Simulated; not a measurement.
`C[BH][SnH2][Cl]` + `C[SeH]` → `C[Se][SnH2][Cl]` + `BC` at 400 K and 1 bar (cleavage of the Sn–B bond).

Isolated molecules relaxed with PBE0-D4/def2-TZVP; ΔE leaves out vibrations. CCSD(T)/CBS is the MP2 limit (def2-TZVPP, def2-QZVPP) plus CCSD(T) − MP2 in def2-TZVPP, frozen cores. This one scheme is used for every species. Elements past krypton have def2 core potentials. For Se, Sn outer-core shells are correlated without core-valence functions, which leaves a few kJ/mol of doubt a bond. Scalar relativity is left out up to krypton. One conformer a species, not always the lowest.

| species | CCSD(T)/CBS energy (Eh) | H − E (kJ/mol) | S (J/(mol·K)) |
| --- | --- | --- | --- |
| `C[BH][SnH2][Cl]` | -740.27747 | 199.9 | 412.0 |
| `C[SeH]` | -2441.15625 | 135.4 | 284.5 |
| `C[Se][SnH2][Cl]` | -3115.63330 | 173.7 | 421.5 |
| `BC` | -65.83255 | 164.9 | 265.6 |

H − E and S are ideal-gas, rigid-rotor, harmonic terms from PBE0-D4/def2-TZVP, for one conformer and one mirror image of each species. 1 Eh = 2625.50 kJ/mol, R = 8.31446 J/(mol·K).

Q: By hand: ΔE, ΔH, ΔS and ΔG.

A: ΔE = (-3115.63330) + (-65.83255) − (-740.27747) − (-2441.15625) = -0.03213 Eh = -84.4 kJ/mol. Δ(H − E) = 173.7 + 164.9 − 199.9 − 135.4 = 3.3, so ΔH = -81.1 kJ/mol. ΔS = 421.5 + 265.6 − 412.0 − 284.5 = -9.4 J/(mol·K). ΔG = -81.1 − 400 × (-9.4)/1000 = -77.3 kJ/mol.

Q: By hand: the equilibrium constant, and the temperature at which ΔG would vanish if ΔH and ΔS stayed fixed.

A: log₁₀ K = −ΔG/(RT ln 10) = 10.1. ΔG = 0 at ΔH/ΔS = 8628 K, far beyond where these terms or the molecules hold.

The number of gas molecules stays the same, so ΔS is small and ΔH decides. A doubt of 5 kJ/mol in ΔE shifts log₁₀ K by 0.7 here. Other conformers and mirror images would add mixing entropy, several J/(mol·K) or more a flexible species. Modes under 60 cm⁻¹, often nearly free rotors, make the harmonic entropy too high. These are equilibria of isolated gas molecules and say nothing of rates. Largest T1 diagnostic: 0.012 (customary marks: 0.02 for closed shells, 0.045 for open ones).

Wall times of runs on species here (6 to 10 atoms): PBE0-D4/def2-TZVPP single point (4 runs), 1.3 to 4.2 s each on 2 to 4 threads; CCSD(T)/def2-QZVPP single point, 6.5 s on one NVIDIA H100 GPU, with 2 threads; MP2/def2-QZVPP single point (3 runs), 9.5 to 25 s each on 2 to 4 threads; PBE0-D4/def2-TZVP relaxation (4 runs), 9.5 to 66 s each on 2 to 4 threads; CCSD(T)/def2-TZVPP single point (4 runs), 7 s to 4.7 min each on 2 to 4 threads; PBE0-D4/def2-TZVP vibrational analysis (4 runs), 38 s to 2.9 min each on 2 to 4 threads. They ran on Arm Neoverse V2 or Intel Xeon 6975P-C (where recorded). Some hosts and some GPUs were shared, and the program was a development build.
